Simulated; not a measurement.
Task: Neutral roentgenium: order these configurations by energy. Calculated with a radial shooting solver on a logarithmic mesh with Libxc functionals: scalar-relativistic Kohn-Sham, BLYP, spin-polarised, spherical densities, finite nucleus; Fermi nuclear charge, rms radius of each element as measured or else 0.836 A^(1/3) + 0.57 fm. Open shells are filled with parallel spins first. [Rn] 5f14 6d10 7p1; [Rn] 5f14 6d10 7s1; [Rn] 5f14 6d8 7s2 7p1; [Rn] 5f14 6d9 7s1 7p1; [Rn] 5f14 6d9 7s2.

Result: From the lowest, in eV above it: [Rn] 5f14 6d9 7s2 0.000; [Rn] 5f14 6d10 7s1 1.780; [Rn] 5f14 6d8 7s2 7p1 6.781; [Rn] 5f14 6d9 7s1 7p1 7.679; [Rn] 5f14 6d10 7p1 9.656.

Time and hardware: 5 timed runs behind this took 0.29 to 2.8 s of wall time each (median 0.31 s), on one thread (processor not recorded).
